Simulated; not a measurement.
Hs II, configuration [Rn] 5f14 6d5 7s1 7d1 (not the ground configuration).

Calculated with a radial shooting solver on a logarithmic mesh with Libxc functionals: scalar-relativistic Kohn-Sham, PBE, spin-polarised, spherical densities, finite nucleus; open shells are filled with parallel spins first (spin-orbit coupling, left out, can overturn this in heavy ions); Fermi nuclear charge, rms radius 5.97 fm (estimated from 0.836 A^(1/3) + 0.57 fm).

Energy parts (hartree):
total: -42524.4848
kinetic: 54614.3513
electron-nucleus: -111783.4657
Hartree: 15280.6986
exchange-correlation: -636.0690

Orbitals (lengths in bohr, moments of r in powers of bohr; r(max) is where P^2 peaks):
orbital  occ.  eigenvalue (hartree)   <1/r>      <r^2>    r(max)
1s up       1             -6399.493   170.6  0.0001598  0.005804
1s down     1             -6399.493   170.6  0.0001598  0.005804
2s up       1             -1280.025   40.31   0.002334   0.03683
2s down     1             -1280.020   40.31   0.002334   0.03683
2p up       3             -986.4373   29.84   0.002340   0.03347
2p down     3             -986.4322   29.84   0.002340   0.03347
3s up       1             -339.7110   14.50    0.01511    0.1060
3s down     1             -339.7090   14.50    0.01511    0.1060
3p up       3             -260.9166   11.65    0.01764    0.1133
3p down     3             -260.9145   11.65    0.01764    0.1133
3d up       5             -209.2285   10.56    0.01498   0.09360
3d down     5             -209.2247   10.56    0.01498   0.09360
4s up       1             -95.16857   6.352    0.06771    0.2348
4s down     1             -95.16390   6.352    0.06771    0.2348
4p up       3             -69.62701   5.268    0.08396    0.2598
4p down     3             -69.62275   5.268    0.08396    0.2598
4d up       5             -49.93637   4.727    0.09054    0.2623
4d down     5             -49.93128   4.727    0.09054    0.2623
4f up       7             -31.09388   4.376    0.08287    0.2220
4f down     7             -31.08905   4.376    0.08286    0.2220
5s up       1             -23.97038   2.989     0.2657    0.4707
5s down     1             -23.95925   2.989     0.2657    0.4707
5p up       3             -15.57540   2.477     0.3520    0.5347
5p down     3             -15.56574   2.477     0.3520    0.5347
5d up       5              -8.54895   2.104     0.4598    0.5903
5d down     5              -8.53924   2.104     0.4591    0.5904
5f up       7              -2.11261   1.624     0.7603    0.6697
5f down     7              -2.08886   1.634     0.7446    0.6691
6s up       1              -4.38963   1.315      1.178    0.9541
6s down     1              -4.34012   1.326      1.160    0.9510
6p up       3              -2.29297   1.007      1.878     1.164
6p down     3              -2.19558   1.023      1.831     1.153
6d up       5              -0.71986  0.6732      4.086     1.569
6d down     0              -0.57783  0.6800      4.066     1.543
7s up       1              -0.74654  0.5118      6.863     2.220
7s down     0              -0.60652  0.5054      6.920     2.239
7d up       1              -0.15143  0.1966      43.29     5.660

The highest occupied level is 7d up at -4.121 eV. The configuration is held as typed, so some empty levels lie below it. Summed over all electrons, <r^2> = 104.8 bohr^2, which gives a Langevin (diamagnetic) susceptibility term of -83 x 10^-6 cm^3/mol. The spin density at the nucleus is 1151 e/bohr^3 (1s 3, 2s -9, 3s 4, 4s 6, 5s 2, 6s -180, 7s 1325). The electron density at the nucleus is 2.821e+07 e/bohr^3 (large components only). Spin moment in Bohr magnetons: 7. The density falls to 0.001 e/bohr^3 at r = 4.43 bohr.

Timing: the run behind this needed 0.5 s (wall time) on one thread (processor not recorded).
